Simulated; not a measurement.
Level of theory: PBE-D3(BJ)/def2-SVP. No frequencies were computed at this level.

Input:
```yaml
crystal:
  periodic: [false, false, false]
  atoms:
    - { symbol: F, position_ang: [2.230795, 1.584076, -0.603186] }
    - { symbol: C, position_ang: [1.506125, 0.984418, 0.376812] }
    - { symbol: F, position_ang: [1.558319, 1.832011, 1.436998] }
    - { symbol: C, position_ang: [2.048892, -0.400378, 0.724004] }
    - { symbol: C, position_ang: [1.105548, -1.330031, 0.526039] }
    - { symbol: C, position_ang: [-0.0923, -0.667281, 0.050668] }
    - { symbol: C, position_ang: [0.092299, 0.667281, -0.050667] }
    - { symbol: C, position_ang: [-1.105548, 1.330032, -0.526039] }
    - { symbol: C, position_ang: [-2.048892, 0.400378, -0.724005] }
    - { symbol: C, position_ang: [-1.506125, -0.984418, -0.376812] }
    - { symbol: F, position_ang: [-1.558318, -1.832011, -1.436997] }
    - { symbol: F, position_ang: [-2.230796, -1.584074, 0.603186] }
    - { symbol: H, position_ang: [3.055251, -0.529857, 1.071451] }
    - { symbol: H, position_ang: [1.195739, -2.38827, 0.684369] }
    - { symbol: H, position_ang: [-1.195739, 2.38827, -0.68437] }
    - { symbol: H, position_ang: [-3.055251, 0.529857, -1.071453] }
basis:
  gaussian: { orbitals: def2-svp }
hamiltonian:
  xc: pbe
  dispersion: d3bj
relax:
  max_steps: 150
```

Output:

```
Functional definition: PBE
2088 factors; their error is unknown
mean field evaluation 1: about -19180.2300 eV, gradient 6.7e1 eV
mean field evaluation 2: about -19172.4467 eV, gradient 8.8e1 eV
mean field evaluation 4: about -19191.0397 eV, gradient 1.0e1 eV
mean field evaluation 8: about -19191.2974 eV, gradient 2.8e-1 eV
mean field evaluation 16: about -19191.1513 eV, gradient 5.3e-4 eV
mean field -19191.15129615 eV, -705.2618019041 hartree, gradient 4.4e-5 eV, S^2 0.000000; 0 other end points of the search recorded, 0 dependent functions left out
reference -19191.15132676 eV, -705.2618030287 hartree; 44, 44 occupied and 144, 144 virtual orbitals, 2088 factors
relax step   1: F+E_penalty+E_count = -19191.60565819 eV  Δ(F+E_penalty+E_count) = +0.000e0 eV  max|allowed force component| = 8.710e-1 eV/Å  Δτ_max = 0.0000 Å  (33 SCF iters, accepted)
these checks for a lower state are left out or cut short: starts, cluster_reference, orbital_swaps, neighbouring_geometries, increment
2088 factors; their error is unknown
mean field -19191.26063279 eV, -705.2658199515 hartree, gradient 1.8e-5 eV, S^2 0.000000; 0 other end points of the search recorded, 0 dependent functions left out
reference -19191.26066395 eV, -705.2658210964 hartree; 44, 44 occupied and 144, 144 virtual orbitals, 2088 factors
relax step   2: F+E_penalty+E_count = -19191.71475584 eV  Δ(F+E_penalty+E_count) = -1.091e-1 eV  max|allowed force component| = 2.180e-1 eV/Å  Δτ_max = 0.0447 Å  (34 SCF iters, accepted)
these checks for a lower state are left out or cut short: starts, cluster_reference, orbital_swaps, neighbouring_geometries, increment
2088 factors; their error is unknown
mean field evaluation 32: about -19191.2713 eV, gradient 3.3e-4 eV
mean field -19191.27134555 eV, -705.2662136381 hartree, gradient 1.7e-5 eV, S^2 0.000000; 0 other end points of the search recorded, 0 dependent functions left out
reference -19191.27137694 eV, -705.2662147916 hartree; 44, 44 occupied and 144, 144 virtual orbitals, 2088 factors
relax step   3: F+E_penalty+E_count = -19191.72503307 eV  Δ(F+E_penalty+E_count) = -1.028e-2 eV  max|allowed force component| = 3.514e-2 eV/Å  Δτ_max = 0.0134 Å  (34 SCF iters, accepted)
these checks for a lower state are left out or cut short: starts, cluster_reference, orbital_swaps, neighbouring_geometries, increment
2088 factors; their error is unknown
mean field -19191.27148202 eV, -705.2662186532 hartree, gradient 1.7e-5 eV, S^2 0.000000; 0 other end points of the search recorded, 0 dependent functions left out
reference -19191.27151342 eV, -705.2662198072 hartree; 44, 44 occupied and 144, 144 virtual orbitals, 2088 factors
relax step   4: F+E_penalty+E_count = -19191.72514138 eV  Δ(F+E_penalty+E_count) = -1.083e-4 eV  max|allowed force component| = 1.434e-2 eV/Å  Δτ_max = 0.0023 Å  (35 SCF iters, accepted)
these checks for a lower state are left out or cut short: starts, cluster_reference, orbital_swaps, neighbouring_geometries, increment
2088 factors; their error is unknown
mean field -19191.27151857 eV, -705.2662199963 hartree, gradient 1.7e-5 eV, S^2 0.000000; 0 other end points of the search recorded, 0 dependent functions left out
reference -19191.27154997 eV, -705.2662211505 hartree; 44, 44 occupied and 144, 144 virtual orbitals, 2088 factors
relax step   5: F+E_penalty+E_count = -19191.72515945 eV  Δ(F+E_penalty+E_count) = -1.807e-5 eV  max|allowed force component| = 4.367e-3 eV/Å  Δτ_max = 0.0008 Å  (35 SCF iters, accepted)
2088 factors; their error is unknown
mean field evaluation 64: about -19191.4061 eV, gradient 2.4e0 eV
mean field -19191.27151857 eV, -705.2662199963 hartree, gradient 1.7e-5 eV, S^2 0.000000; 1 other end points of the search recorded, 0 dependent functions left out
reference -19191.27154997 eV, -705.2662211505 hartree; 44, 44 occupied and 144, 144 virtual orbitals, 2088 factors
Total energy: -19191.72519085 eV, -705.2828921453 hartree
Atom 0 at     2.241447     1.578838    -0.619305 Å, force    -0.000826    -0.000034     0.001293 eV/Å
Atom 1 at     1.518829     0.984336     0.381009 Å, force     0.000481    -0.000691     0.000242 eV/Å
Atom 2 at     1.557078     1.831157     1.456959 Å, force     0.000090    -0.000372    -0.001486 eV/Å
Atom 3 at     2.080322    -0.402795     0.734658 Å, force    -0.000027     0.004367    -0.000539 eV/Å
Atom 4 at     1.123416    -1.344579     0.533696 Å, force    -0.002433    -0.000179    -0.000780 eV/Å
Atom 5 at    -0.093159    -0.669179     0.050615 Å, force    -0.001041    -0.002517    -0.000037 eV/Å
Atom 6 at     0.093158     0.669179    -0.050615 Å, force     0.001041     0.002517     0.000037 eV/Å
Atom 7 at    -1.123416     1.344580    -0.533697 Å, force     0.002433     0.000179     0.000780 eV/Å
Atom 8 at    -2.080322     0.402795    -0.734658 Å, force     0.000027    -0.004367     0.000539 eV/Å
Atom 9 at    -1.518829    -0.984336    -0.381010 Å, force    -0.000481     0.000691    -0.000243 eV/Å
Atom 10 at    -1.557077    -1.831157    -1.456958 Å, force    -0.000090     0.000372     0.001486 eV/Å
Atom 11 at    -2.241447    -1.578836     0.619305 Å, force     0.000826     0.000034    -0.001293 eV/Å
Atom 12 at     3.109242    -0.539791     1.090455 Å, force    -0.001195    -0.002032    -0.000147 eV/Å
Atom 13 at     1.225472    -2.425205     0.698659 Å, force     0.000968     0.000424     0.000268 eV/Å
Atom 14 at    -1.225472     2.425205    -0.698659 Å, force    -0.000968    -0.000424    -0.000268 eV/Å
Atom 15 at    -3.109242     0.539792    -1.090456 Å, force     0.001195     0.002032     0.000147 eV/Å
Dipole moment:     0.000000     0.000000    -0.000000 e Å
```

Cost: around 50 core-seconds (rough).
